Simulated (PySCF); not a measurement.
## Where the electron goes

Compound: In(NMe3)Cl3, C₃H₉Cl₃InN.
Structure used (PBE0-D3(BJ)/def2-SVP), in Å, numbered top down from 1:
```xyz
17
C3H9Cl3InN angstrom
In     0.0780    0.0268   -2.0462
N     -0.0039   -0.0053    0.2366
C      0.6323    1.2252    0.7191
C     -1.4182   -0.0605    0.6246
C      0.7191   -1.1973    0.6935
H      0.6184    1.2650    1.8222
H      0.0951    2.0935    0.3126
H      1.6723    1.2584    0.3655
H     -1.9390    0.8200    0.2231
H     -1.8760   -0.9636    0.1978
H     -1.5198   -0.0787    1.7237
H      0.2406   -2.0930    0.2728
H      1.7574   -1.1512    0.3363
H      0.7104   -1.2597    1.7955
Cl     2.4142    0.0910   -2.3388
Cl    -1.1279    2.0085   -2.4275
Cl    -1.0817   -1.9797   -2.4507
```

Theory: PySCF, TDDFT wB97X-D/def2-SVPD, vertical, gas phase, core orbitals frozen in the response, def2 core potentials past Kr. Spin–orbit coupling is left out.

Frontier orbitals with the atoms that hold most of them (Löwdin shares over 4%, at most four atoms; ? is withheld):

```json
{"orbital": "LUMO+2", "ε (eV)": "2.14", "atoms": "In1 27%, Cl15 11%, Cl16 10%, Cl17 10%"}
{"orbital": "LUMO+1", "ε (eV)": "1.61", "atoms": "In1 37%, Cl15 6%, Cl17 6%, Cl16 6%"}
{"orbital": "LUMO", "ε (eV)": "-0.25", "atoms": "In1 37%, Cl15 19%, Cl17 18%, Cl16 18%"}
{"orbital": "HOMO", "ε (eV)": "-10.61", "atoms": "?"}
{"orbital": "HOMO-1", "ε (eV)": "-10.67", "atoms": "?"}
{"orbital": "HOMO-2", "ε (eV)": "-10.71", "atoms": "Cl15 36%, Cl16 30%, Cl17 26%, In1 5%"}
{"orbital": "HOMO-3", "ε (eV)": "-10.72", "atoms": "Cl17 39%, Cl15 30%, Cl16 24%, In1 6%"}
```

(1) Which atoms hold the HOMO, and with what shares?

(2) Which atoms hold the HOMO-1, and with what shares?

(3) How does S1 compare with the orbital gap of 10.36 eV?

(4) Give energy, strength and leading configuration of S1 and S6, and follow the Löwdin shares of the leading atoms from the occupied to the empty orbital.

Results:

(1) Cl16 (bonded to In) 45%; Cl17 (bonded to In) 34%; Cl15 (bonded to In) 19%.

(2) N2 (bonded to 3 C and In) 30%; Cl16 (bonded to In) 19%; Cl17 (bonded to In) 14%; Cl15 (bonded to In) 12%. By element: chlorine 44%, nitrogen 30%.

(3) S1 is at 5.81 eV (f = 0.0001), 4.55 eV below the gap, made of HOMO→LUMO (93%). Without the coupling terms of the response equations the lowest excitation would equal the gap.

(4) 
- S1 (5.81 eV, f 0.0001), HOMO→LUMO (93%): Cl16 45% → 18%, Cl17 34% → 18%, In1 at most 2% → 37%, Cl15 19% → 19%
- S6 (6.15 eV, f 0.095), HOMO-1→LUMO (78%): N2 30% → at most 9%, Cl16 19% → 18%, In1 at most 12% → 37%, Cl15 12% → 19%

Orbitals of the list HOMO-3 to LUMO+2 that lie within 0.01 eV of each other are written together with a slash and their weights summed (≥ marks a lower bound); for degenerate orbitals outside that list single weights are arbitrary.

On an Arm Neoverse V1 with one thread, shared host with 32 logical CPUs at a one-minute load of 35, this took 2.5 min (grids of density and orbitals included) and 1.5 GiB of memory at its peak.
